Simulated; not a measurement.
**Molecular dynamics of BClFH4N**

Input file:

```yaml
crystal:
  periodic: [false, false, false]
  atoms:
    - { symbol: B, position_ang: [-0.056025, -0.440696, -0.034085] }
    - { symbol: F, position_ang: [-0.355775, 0.335767, 1.613448] }
    - { symbol: H, position_ang: [1.039594, -0.015922, -0.322208] }
    - { symbol: Cl, position_ang: [-1.4592, -0.00987, -1.055957] }
    - { symbol: "N", position_ang: [-0.149429, -1.759413, 0.681295] }
    - { symbol: H, position_ang: [-0.950262, -2.353762, 0.443087] }
    - { symbol: H, position_ang: [0.711556, -2.310425, 0.748804] }
    - { symbol: H, position_ang: [-0.352257, -0.72518, 1.688516] }
basis:
  gaussian: { orbitals: def2-SVP }
hamiltonian:
  xc: pbe
  dispersion: d4
md:
  timestep: 0.5
  n_steps: 200
  ensemble: nve
  temperature: 300.0
  initial_velocities: maxwell_boltzmann
  seed: 2469
```

Command:

```bash
$ dft run input.yaml --threads 1 --pin off --max-ram 2048MiB --backend cpu --events-out ev --progress --plain --runs-dir out
```

It starts at the highest image of a converged band, a first-order saddle point between two minima.

Output, in part (step lines, the closing report, with atoms numbered from 0):

```
md step     0: t =     0.00 fs  T =   300.0 K  F+E_penalty+E_count = -17454.67645486 eV  E_kin = 0.232668 eV  conserved = -17454.44378687 eV  (27 SCF iters)
[... lines left out ...]
Total energy: -17454.66732235 eV, -641.4471928978 hartree
Atom 0 at     0.008593    -0.944178    -0.677909 Å, force    -0.858682     1.108455    -0.805048 eV/Å
Atom 1 at    -0.339762     0.767504     2.508659 Å, force     0.012886     0.355105     0.213847 eV/Å
Atom 2 at     1.082171    -0.718278    -1.225908 Å, force    -0.347030    -0.052126     0.174717 eV/Å
Atom 3 at    -1.500370    -0.048274    -1.193601 Å, force     0.850813    -0.389000     0.189531 eV/Å
Atom 4 at    -0.117833    -1.861210     0.351546 Å, force     1.484034    -0.873343     0.375434 eV/Å
Atom 5 at    -0.972671    -2.209004     0.759023 Å, force    -0.605219    -0.062131     0.122030 eV/Å
Atom 6 at     0.700128    -2.479708     0.530045 Å, force    -0.587488     0.431987     0.112741 eV/Å
Atom 7 at    -0.346937     0.029114     1.949848 Å, force     0.050687    -0.518948    -0.383252 eV/Å
Dipole moment:     0.155670    -0.806113     0.029391 e Å
```

The steps, from the saved trajectory:

```tsv
time (fs)	T (K)	potential energy less start (eV)	conserved less start (meV/atom)
0	300	0.000	0.00
3	224	0.060	0.06
6	135	0.128	0.07
9	120	0.140	0.04
12	146	0.120	0.07
15	190	0.085	0.04
18	209	0.071	0.04
21	200	0.078	0.06
24	197	0.080	0.04
27	208	0.072	0.05
30	242	0.045	0.07
33	299	0.001	0.02
36	299	0.001	0.06
39	336	-0.028	0.06
42	408	-0.084	0.03
45	448	-0.114	0.06
48	474	-0.135	0.05
51	518	-0.169	0.03
54	550	-0.194	0.05
57	553	-0.196	0.03
60	508	-0.161	0.05
63	485	-0.143	0.07
66	513	-0.165	0.03
69	517	-0.168	0.04
72	495	-0.151	0.06
75	490	-0.148	0.03
78	459	-0.123	0.05
81	427	-0.098	0.06
84	405	-0.081	0.02
87	357	-0.044	0.06
90	347	-0.036	0.07
93	379	-0.061	0.02
96	367	-0.052	0.05
99	313	-0.010	0.07
```

All steps were run. The conserved energy stayed within 0.083 meV per atom of its start (net change 0.078 meV per atom), so the integration is sound. The kinetic energy rose, since the run started high on the potential surface and went downhill. It ends in pieces (BClH3N + FH), so much of that is their flight and rotation, not heat. A run of 0.1 ps of so small a system gives no equilibrium averages. The orbitals stay closed-shell, which can raise the energy where a bond breaks towards radicals; this wasn't checked here.

Between its relaxed ends the band would form F2–H8 and break B1–F2, N5–H8. These pairs go: F2–H8 1.06 → 0.93 Å, B1–F2 1.85 → 3.63 Å, N5–H8 1.46 → 2.49 Å. In the last frame they stand as after the step (other bonds may differ from the relaxed reactants and products). It ends as BClH3N + FH. Pairs count as bonded within 1.25 times the sum of covalent radii (0.12 Å more for H–H).

Last frame:

```xyz
8
Properties=species:S:1:pos:R:3
B 0.009 -0.944 -0.678
F -0.340 0.767 2.509
H 1.082 -0.718 -1.226
Cl -1.500 -0.048 -1.194
N -0.118 -1.861 0.351
H -0.973 -2.209 0.759
H 0.700 -2.480 0.530
H -0.347 0.029 1.950
```

Run time: 6.4 min on 1 thread of Arm Neoverse V1, with other jobs on the host, peak memory 0.1 GiB.
